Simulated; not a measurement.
Start from `[CH3][Al]([Cl])[I]` and change one atom or group to get `[Cl][Al]([Cl])[I]`.

PBE0-D4/def2-TZVP geometries, multiplicity 1.

Elements past krypton have def2 core potentials.

```csv
property,`[CH3][Al]([Cl])[I]`
size of the dipole moment (B3LYP/def2-TZVPP) / D,1.83
HOMO–LUMO gap (ωB97M-V/def2-TZVPP) / eV,10.41
LUMO energy (PBE0/def2-TZVPP) / eV,-1.20
HOMO–LUMO gap (B3LYP/def2-TZVPP) / eV,6.18
HOMO–LUMO gap (PBE0/def2-TZVPP) / eV,6.62
size of the dipole moment (PBE/def2-TZVPP) / D,1.80
```

**Question.** What does the change do to each property? (Best estimate.)

**Answer.** Computed: 
```json
{"property": "size of the dipole moment (B3LYP/def2-TZVPP) / D", "`[Cl][Al]([Cl])[I]`": "0.57", "shift": "-1.26"}
{"property": "HOMO–LUMO gap (ωB97M-V/def2-TZVPP) / eV", "`[Cl][Al]([Cl])[I]`": "10.56", "shift": "0.15"}
{"property": "LUMO energy (PBE0/def2-TZVPP) / eV", "`[Cl][Al]([Cl])[I]`": "-1.50", "shift": "-0.30"}
{"property": "HOMO–LUMO gap (B3LYP/def2-TZVPP) / eV", "`[Cl][Al]([Cl])[I]`": "6.19", "shift": "0.01"}
{"property": "HOMO–LUMO gap (PBE0/def2-TZVPP) / eV", "`[Cl][Al]([Cl])[I]`": "6.70", "shift": "0.08"}
{"property": "size of the dipole moment (PBE/def2-TZVPP) / D", "`[Cl][Al]([Cl])[I]`": "0.60", "shift": "-1.20"}
```

With PBE0 the HOMO falls by 0.39 eV and the LUMO falls by 0.30 eV, so the gap widens by about 0.09 eV. PBE moves the HOMO by -0.37 eV and ωB97M-V by -0.38 eV. Dipoles are sizes alone; their direction can turn.

B3LYP here is the variant with VWN-RPA as its local correlation; programs differ in this.

Spin–orbit coupling is left out; it splits and shifts lone-pair levels of the heavy atoms by tenths of an eV.

Positive LUMOs are unbound, so they and the gaps depend on the basis.

Wall-clock times of runs on species here (4 to 7 atoms): PBE0-D4/def2-TZVPP single point (2 runs), 3.6 to 3.7 s each; B97M-V/def2-TZVPP single point (2 runs), 7.5 to 8 s each; wB97M-V/def2-TZVPP single point (2 runs), 12 to 14 s each; PBE0-D4/def2-TZVP relaxation (2 runs), 23 to 24 s each; PBE0-D4/def2-TZVP vibrational analysis (2 runs), 55 s to 2.1 min each. They ran on 2 threads (processor not recorded). The program was a development build.
